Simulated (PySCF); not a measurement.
## Do core-level shifts follow atomic charges?

Species: C4H3F3O2.
Numbering: `[CH3:1][O:2][C:3](=[O:4])[C:5]([F:6])=[C:7]([F:8])[F:9]`

Binding energies: delta-SCF UKS SCAN, pcX-2 on the ionised atom, pcseg-1 elsewhere, spin-free X2C in PySCF 2.14.0. Charges: PBE0/pcSseg-1 ground-state density, for the ionised atom.

```tsv
atom	environment	C 1s (eV)	Mulliken (e)	IAO (e)	Hirshfeld (e)	ESP (e)
C1	methoxy carbon	292.92	-0.041	-0.209	-0.030	-0.212
C5	vinylic C–F carbon	293.84	+0.036	+0.122	+0.017	-0.249
C3	ester carbonyl carbon	295.05	+0.509	+0.494	+0.185	+0.764
C7	=CF2 carbon	296.12	+0.609	+0.564	+0.179	+0.465
```

How well does each charge scheme correlate with the binding energies over these sites?

IAO: r = 0.97, slope 3.8 eV per e; Mulliken: r = 0.96, slope 4.1 eV per e; Hirshfeld: r = 0.94, slope 11.9 eV per e; ESP: r = 0.80, slope 2.2 eV per e. On 4 points no scheme stands out.

The point-charge model writes a binding energy as kq + V + constant, with V the potential of the other atoms' charges at the site. What does it give with the ESP charges?

V = Σ 14.40 eV Å × q/r over all other atoms: +3.58 eV at C1, +5.31 eV at C5, -10.23 eV at C3, -4.93 eV at C7. Fitting binding energy − V to q gives k = 16.7 eV per e and leaves an rms residual of 0.29 eV, against 0.73 eV for the fit on q alone. The model has no term for differences in relaxation between sites.

One conformer (not necessarily the lowest) at the PBE0-D3(BJ)/def2-SVP geometry, without solvent, vibrations or thermal averaging.

Shape of the structure used: `[CH3:1][O:2][C:3](=[O:4])[C:5]([F:6])=[C:7]([F:8])[F:9]`: C1–O2–C3–O4 0°, O2–C3–C5–F6 -1°.

Of two timed runs behind this (inputs of 12 atoms), the shorter took 19 s of wall time and the longer 67 s, on one thread (processor not recorded). Among them: PBE0/pcSseg-1 NMR shielding, 19 s.
